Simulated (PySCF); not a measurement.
Removing the step error of a finite difference

System: H4AlFN2 (SMILES [NH2][Al]([NH2])[F]), singlet, geometry from GFN2-xTB (such geometries of metal compounds can be far from the true shape). Level: PySCF with PBE0/cc-pVDZ, polarisability. Sums are taken with unrounded values, so a last digit can differ.

Second differences of the energy in a field along z gave a polarisability along z of 37.388 bohr³ at step 0.005 and 37.566 bohr³ at step 0.02 (atomic units).

Problem. Extrapolate to zero step.

Solution. The leading error of a symmetric difference goes as h², so A(h) = A0 + c h². Then c = (37.566 - (37.388))/(0.02² - 0.005²) = 473 (atomic units) and A0 = 37.388 - c × 0.005² = 37.376 bohr³. The analytic value from the same program and level is 37.377 bohr³: the smaller step missed it by 0.012, the extrapolation by 0.000.
